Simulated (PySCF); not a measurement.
Bonds: C1-C2 1.345 Å, C2-C3 1.479 Å, C3-N4 1.270 Å, C2-Si5 1.872 Å, Si5-F6 1.633 Å. C1 carries H7, H8; C3 carries H9; N4 carries H10; Si5 carries H11, H12.

Geometry: PBE0-D3(BJ)/def2-SVP; GIAO absolute shieldings from PySCF 2.14, gas phase, non-relativistic, averaged over equivalent atoms.

At PBE0/cc-pVDZ (118 basis functions, 12 s wall time on 1 thread of an Arm Neoverse V1, shared host):
| atoms | σ (ppm) |
| --- | --- |
| C3 | 29.2 |
| C2 | 51.5 |
| C1 | 57.7 |
| N4 | -74.7 |
| Si5 | 416.4 |
| F6 | 394.5 |
| H10 | 20.38 |
| H9 | 23.26 |
| H8 | 25.16 |
| H7 | 25.24 |
| H11/H12 | 26.01 |

Question: Predict the values at BHandHLYP/pcSseg-1 on the same geometry.

Answer: 
```json
{"atoms": "C3", "σ at BHandHLYP/pcSseg-1": "6.0", "change": "-23.2"}
{"atoms": "C2", "σ at BHandHLYP/pcSseg-1": "31.0", "change": "-20.5"}
{"atoms": "C1", "σ at BHandHLYP/pcSseg-1": "35.8", "change": "-21.9"}
{"atoms": "N4", "σ at BHandHLYP/pcSseg-1": "-110.4", "change": "-35.7"}
{"atoms": "Si5", "σ at BHandHLYP/pcSseg-1": "362.2", "change": "-54.2"}
{"atoms": "F6", "σ at BHandHLYP/pcSseg-1": "393.0", "change": "-1.5"}
{"atoms": "H10", "σ at BHandHLYP/pcSseg-1": "20.82", "change": "+0.44"}
{"atoms": "H9", "σ at BHandHLYP/pcSseg-1": "23.55", "change": "+0.29"}
{"atoms": "H8", "σ at BHandHLYP/pcSseg-1": "25.24", "change": "+0.08"}
{"atoms": "H7", "σ at BHandHLYP/pcSseg-1": "25.29", "change": "+0.05"}
{"atoms": "H11/H12", "σ at BHandHLYP/pcSseg-1": "26.46", "change": "+0.45"}
```

The largest change is at Si5 (silicon bonded to C, F, 2 H). Cost: 139 basis functions, 7.2 s wall time on 1 thread of an Intel Xeon 6975P-C, shared host. The order of the carbon signals is the same at both levels.
